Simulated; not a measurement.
Candidate structures and what became of them. [ScH2]+. Multiplicity 1 throughout.

Level of theory: frozen-core CCSD(T)/def2-TZVP, restricted as run.

```tsv
	start	first stationary point	final structure	point group	ΔE (kcal/mol)
A	bent 90	minimum	same bonds, bent, 107°	C2v	0.0
B	bent 150	minimum	same bonds, bent, 107°	C2v	0.0
C	linear	saddle of order 2 (D∞h; linear; against the end: H–Sc 1.81 against 1.74 Å; sorted bond angles differing by up to 73°)	same bonds, bent, 107°	C2v	0.0
D	bent 120	minimum	same bonds, bent, 107°	C2v	0.0
```

A symmetric start tends to keep its symmetry and may stop on a saddle point; such points were followed down their imaginary modes. ΔE is the electronic energy of the final structure above the lowest one found. Bonds are judged by distance (1.2 times the sum of covalent radii, 1.32 for bridging hydrogen, 1.5 where pieces are held stiffly; atoms across a flat four-ring of two O, N, S or halogen bridges, and doubly bridged s-block atoms, are not joined). These are local relaxations, not a global search.
Frozen core orbitals: 5, fewer than the noble-gas cores hold.
